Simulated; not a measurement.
Dispersion coefficients C6 (hartree bohr^6) between ground-configuration atoms and ions, from the Casimir-Polder integral (3/pi) of alpha_A(iw) alpha_B(iw). All-electron calculation, scalar-relativistic Kohn-Sham, LDA (Slater exchange, VWN5 correlation), spin-polarised, spherical densities, finite nucleus; open shells are filled with parallel spins first (spin-orbit coupling, left out, can overturn this in heavy ions); Fermi nuclear charge, rms radius of each element as measured or else 0.836 A^(1/3) + 0.57 fm. Program: a radial shooting solver on a logarithmic mesh with Libxc functionals. Response by self-consistent Sternheimer equations with the Hartree and adiabatic LDA kernel, the relativistic mass of each level held fixed and spin-orbit coupling left out. For heavy and open-shell atoms this level of theory can miss by tens of per cent.

\begin{tabular}{lrrrrrrr}
C6 & Kr2+ & Yb+ & Ru & Lu & Hf+ & At2+ & Cd3+ \\ \hline
Kr2+ & 36.70 &  &  &  &  &  &  \\
Yb+ & 102.8 & 407.8 &  &  &  &  &  \\
Ru & 121.5 & 461.6 & 526.8 &  &  &  &  \\
Lu & 184.6 & 788.4 & 886.6 & 1552 &  &  &  \\
Hf+ & 117.9 & 438.1 & 502.1 & 836.9 & 480.6 &  &  \\
At2+ & 69.10 & 203.4 & 239.1 & 369.5 & 231.7 & 131.2 &  \\
Cd3+ & 24.19 & 61.52 & 72.55 & 106.4 & 70.55 & 44.93 & 17.26 \\
\end{tabular}

Static polarisabilities (bohr^3): Kr2+ ([Ar] 3d10 4s2 4p4) 7.422, Yb+ ([Xe] 4f14 6s1) 53.98, Ru ([Kr] 4d7 5s1) 56.32, Lu ([Xe] 4f14 5d1 6s2) 133.8, Hf+ ([Xe] 4f14 5d1 6s2) 48.96, At2+ ([Hg] 6p3) 15.85, Cd3+ ([Kr] 4d9) 3.839. The combination rule 2 Ca Cb / ((alpha_b/alpha_a) Ca + (alpha_a/alpha_b) Cb) gives 111.2 for Ru-Kr2+, against 121.5 from the integral.

Cost: 7 timed runs behind this needed 0.79 to 3.2 s of wall time each (median 1.5 s), on one thread (processor not recorded).
